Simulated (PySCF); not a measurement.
Acid–base and redox partners of OS(=O)(=O)O. Gas-phase values, no solvent. One relaxed conformer stands for each flexible species; it need not be the lowest. Strings in code marks are SMILES.

The numbers are results of PBE-D3(BJ)/def2-TZVP // PBE0-D3(BJ)/def2-TZVP (PySCF 2.14.0), not measurements. 

| species | S1 oscillator strength | hole reorganisation energy (four-point) (eV) | LUMO (eV) | HOMO (eV) |
|---|---|---|---|---|
| neutral parent (`O=S(=O)(O)O` (O–S–O–H torsion -162°, O–S–O–H torsion -27°)) | 0.001 | 1.558 | -0.80 | ___ |
| proton added at O1 (`O=S(O)(O)=[OH+]` (O–S–O–H torsion -40°, O–S–O–H torsion -40°)) | 0.003 | 1.842 | -6.62 | ___ |
| proton added at O4 (`O=S(=O)(O)[OH2+]` (not the most basic site)) | 0.001 | 1.769 | -8.24 | ___ |
| H atom removed from O4 (`[O]S(=O)(=O)O` (O–S–O–H torsion 53°)) | – | – | – | – |

**Question.** Fill in the missing entries.

**Answer.** 
- neutral parent (`O=S(=O)(O)O` (O–S–O–H torsion -162°, O–S–O–H torsion -27°)), HOMO (eV): -7.91
- proton added at O1 (`O=S(O)(O)=[OH+]` (O–S–O–H torsion -40°, O–S–O–H torsion -40°)), HOMO (eV): -14.69
- proton added at O4 (`O=S(=O)(O)[OH2+]` (not the most basic site)), HOMO (eV): -14.45
